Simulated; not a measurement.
Correlation energies from several functionals, in hartree. Species: Ga2+ [Ar] 3d10 4s1; Mn14+ [Ne] 3s1. Method: non-relativistic Kohn-Sham, exchange-only LDA, spin-polarised, spherical densities, point nucleus; computed with a radial shooting solver on a logarithmic mesh with Libxc functionals. Every spin shell is full or empty, so the densities are truly spherical. Functionals are evaluated on that one density, not self-consistently.

functional     Ga2+     Mn14+
PW92        -2.6601   -1.1283
VWN5        -2.6730   -1.1334
PBE         -1.4010  -0.43964
LYP         -1.4178  -0.51742
P86         -1.5879  -0.55942
OP (B88)    -1.3717  -0.49961
TPSS        -1.4027  -0.44136
SCAN        -1.4121  -0.44195
r2SCAN      -1.4206  -0.44680
B95         -1.6864  -0.60551
Tao-Mo      -1.3372  -0.40270

Timing: of two timed runs behind this, the shorter took 0.15 s of wall time and the longer 0.23 s, on one thread (processor not recorded).
